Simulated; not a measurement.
Someone proposes this structure and relaxes it. SiHCl3 (intended: SMILES Cl[SiH](Cl)Cl), positions of Si1 and Cl4 exchanged.

```xyz
5

Si     1.8285    -0.3305    -0.6761
Cl    -1.2685    -1.4184    -0.5344
Cl    -0.6567     1.8087    -0.4529
Cl     0.0063    -0.0034     0.1081
H      0.0904    -0.0565     1.5554
```
Charge 0, spin multiplicity 1.

The numbers are results of PBE0/def2-TZVP, restricted, not measurements.

After 37 energy evaluations the energy has fallen by 272.7 kcal/mol and it ends as a complex of Cl2Si + ClH (closest contact Cl2···H5 3.0 Å), SMILES Cl.Cl[Si]Cl. Against the start: No longer counted as bonds: Cl2–Cl4 (2.01 → 3.22 Å), Cl3–Cl4 (2.01 → 3.82 Å), Cl4–H5 (1.45 → 3.96 Å). Newly counted as bonds: Si1–Cl2 (3.29 → 2.10 Å), Cl3–H5 (2.84 → 1.28 Å). The end point (C1): minimum of the loosely bound pieces.

Final geometry:
```xyz
5

Si     1.3173    -0.5127     0.2138
Cl    -0.2623    -1.8951     0.0717
Cl    -0.8340     1.6029     0.9005
Cl     1.4570     0.1141    -1.7693
H     -1.6780     0.6906     0.5834
```

Another start of this set ends 55.1 kcal/mol lower at this level (the intended structure, SMILES Cl[SiH](Cl)Cl; C3v). Distances between the pieces and their soft modes are only loosely converged. Bonds are judged by distance (1.2 times the sum of covalent radii, 1.32 for bridging hydrogen, 1.5 where pieces are held stiffly; atoms across a flat four-ring of two O, N, S or halogen bridges, and doubly bridged s-block atoms, are not joined).
